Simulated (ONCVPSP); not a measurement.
**PBE ONCV dataset for zinc, scalar-relativistic all-electron reference.**

```
Element                 : Zn (Z = 30)
Generator               : ONCVPSP 4.0.1
Type                    : optimised norm-conserving Vanderbilt (ONCV)
Functional              : PBE
Relativity              : scalar-relativistic
Frozen core             : [Ar] 3d10
Valence charge          : 2
Reference configuration : 4s2
Partial waves           : 4s: rc 1.60 bohr, ncon 4, nbas 9, qcut 3.6 1/bohr, 1 projector; p scattering state at 0.18 Ha: rc 1.60 bohr, ncon 3, nbas 7, qcut 5.9 1/bohr, 2 projectors, debl 2.9 Ha
Local potential         : polynomial inside 1.35 bohr (lpopt 1, dvloc0 -1 Ha)
Core correction         : none
```

All-electron outer shells of the reference configuration (PBE, scalar-relativistic, ld1.x):

```tsv
shell	level (eV)	outermost node (bohr)	outermost maximum (bohr)
3d	-10.14	–	0.57
4s	-5.98	0.85	2.09
```

Task: Does the generator finish with these settings?

Result: Yes, a potential is produced and its reference levels are reproduced.

Task: Estimate the cutoffs (Ha) at which the residual kinetic energy of the hardest occupied pseudo-wave falls to 1 and 0.1 mHa per electron.

Result: 6.0 Ha and 15 Ha. The cutoffs count occupied waves only; projector 2 of the p channel, the hardest unoccupied one, needs 75 Ha at the loose tolerance.

Task: What does a ghost test show?

Result: Ghosts flagged at negative energy: p at -30.0 eV; GHOST(+) flagged for s at 14.7 eV. A true bound ghost makes a file unfit for plane-wave use.

Its largest configuration-test error is +23 meV (4s1 4p1). 1 of 4 tests not solved or not reliable.

The ONCVPSP run behind this needed 2.4 s of wall time on one thread (processor not recorded).
